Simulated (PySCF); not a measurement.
This PySCF input asks for the NMR shieldings of SMILES Nc1ccccc1B(F)F, C$_{6}$H$_{6}$BF$_{2}$N; the geometry comes from GFN2-xTB.

```python
import basis_set_exchange as bse
import numpy as np
from pyscf import gto, dft
from pyscf.prop import nmr

atoms = """
N     1.084331   -1.867252   -0.219813
C     0.206227   -0.829816   -0.162896
C    -1.114788   -1.033675   -0.585412
C    -2.023356   -0.001832   -0.600578
C    -1.642353    1.273585   -0.195578
C    -0.351054    1.488421    0.225842
C     0.606208    0.460004    0.264073
B     2.009686    0.799323    0.792816
F     3.004430   -0.075442    0.945496
F     2.347102    2.022018    1.175253
H     0.723960   -2.794247   -0.361954
H     1.987556   -1.780690    0.208441
H    -1.407797   -2.023989   -0.904889
H    -3.036853   -0.184121   -0.927426
H    -2.354788    2.083398   -0.211289
H    -0.046110    2.473258    0.546501
"""
names = dict.fromkeys(["N", "C", "B", "F", "H"], "pcSseg-1")
basis = {el: gto.basis.parse(bse.get_basis(n, elements=[el], fmt="nwchem")) for el, n in names.items()}
mol = gto.M(atom=atoms, basis=basis, charge=0, verbose=0)
mf = dft.RKS(mol, xc="PBE0")
mf.grids.level = 2
mf.grids.alignment = dft.numint.BLKSIZE   # the property module wants whole blocks of grid points
mf.conv_tol = 1e-9
mf.kernel()

calc = nmr.RKS(mf)   # GIAO
C = mf.mo_coeff
Co = C[:, mf.mo_occ > 0]
resp = mf.gen_response(singlet=True, hermi=2)
def vind(x):   # induced exchange potential for any number of trial vectors
    d = np.einsum("pi,xij,qj->xpq", C, 2 * x.reshape(-1, C.shape[1], Co.shape[1]), Co, optimize=True)
    return np.einsum("xpq,pi,qj->xij", resp(d - d.transpose(0, 2, 1)), C, Co, optimize=True).ravel()
mo1, _ = nmr.rhf.solve_mo1(calc, with_cphf=vind)
sigma = calc.kernel(mo1)
for i, s in enumerate(sigma):   # ppm
    print("%2d %-2s %9.2f" % (i, mol.atom_pure_symbol(i), np.trace(s) / 3))
```

**Question.** What are the results?

**Answer.** 
```
 0 N     180.97
 1 C      26.07
 2 C      69.99
 3 C      44.47
 4 C      66.65
 5 C      40.84
 6 C      80.82
 7 B      75.06
 8 F     266.44
 9 F     263.30
10 H      27.71
11 H      26.29
12 H      25.15
13 H      24.15
14 H      24.91
15 H      23.76
```

These numbers come from an equivalent density-fitted implementation of the same equations, which agrees with the script to about 0.01 ppm for H and up to a few tenths of a ppm for heavy atoms, so last digits may differ.

Size and cost of the density-fitted run: 200 basis functions, 65 s wall time on 1 thread of an Arm Neoverse N1, shared host; peak memory 0.87 GiB.
